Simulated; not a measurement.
Results of a calculation; reference values are marked as such.
Species: Mg2+. Configuration: [Ne].

Level of theory: non-relativistic Kohn-Sham, BLYP, spin-polarised, spherical densities, point nucleus (a radial shooting solver on a logarithmic mesh with Libxc functionals).

Energy parts (hartree):
part                      energy
total                 -199.24478
kinetic                198.91671
electron-nucleus      -469.90110
Hartree                 87.79652
exchange-correlation   -16.05692

Orbitals (lengths in bohr, moments of r in powers of bohr):
1s: occ. 2; eigenvalue (hartree) -46.99774; <r^2> 0.02309
2s: occ. 2; eigenvalue (hartree) -3.65646; <r^2> 0.5851
2p: occ. 6; eigenvalue (hartree) -2.45307; <r^2> 0.6001

The highest occupied level is 2p at -66.751 eV. Summed over all electrons, <r^2> = 4.817 bohr^2, which gives a Langevin (diamagnetic) susceptibility term of -3.81 x 10^-6 cm^3/mol. The electron density at the nucleus is 1095 e/bohr^3. Virial ratio -V/T = 2.00165. For comparison, the ionisation energy in NIST's Atomic Spectra Database is 80.144 eV (measured). In exact Kohn-Sham theory the highest level is minus the ionisation energy, but local and semilocal functionals leave it too shallow, through self-interaction and a potential that decays too fast; potentials with the right tail come closer.

The run behind this took 0.09 s of wall time on one thread (processor not recorded).
